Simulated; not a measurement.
Several starts with the same atoms were relaxed. [TaH6]−. Multiplicity 1 throughout.

Calculation: PBE-D3(BJ)/def2-TZVPD with def2 ECPs, restricted.

```tsv
	start	first stationary point	final structure	point group	ΔE (kcal/mol)
A	trigonal prismatic	first-order saddle (D3h; trigonal prismatic; against the end: H–Ta 1.83 against 1.79/1.84 Å; sorted bond angles differing by up to 18°)	same bonds, six-coordinate with largest angles of 127° and 127°	C3v	0.0
B	octahedral	saddle of order 6 (Oh; octahedral; against the end: H–Ta 1.89 against 1.79/1.84 Å; sorted bond angles differing by up to 53°)	same bonds, six-coordinate with largest angles of 127° and 127°	C3v	0.0
C	pentagonal pyramidal	minimum	same bonds, six-coordinate with largest angles of 125° and 125°; against B: H–Ta 1.80/1.86 against 1.79/1.84 Å; sorted bond angles differing by up to 38°	C5v	1.3
```

A symmetric start tends to keep its symmetry and may stop on a saddle point; such points were followed down their imaginary modes. ΔE is the electronic energy of the final structure above the lowest one found. Bonds are judged by distance (1.2 times the sum of covalent radii, 1.32 for bridging hydrogen, 1.5 where pieces are held stiffly; atoms across a flat four-ring of two O, N, S or halogen bridges, and doubly bridged s-block atoms, are not joined). These are local relaxations, not a global search.
Spin–orbit coupling is left out, which matters for heavy atoms.
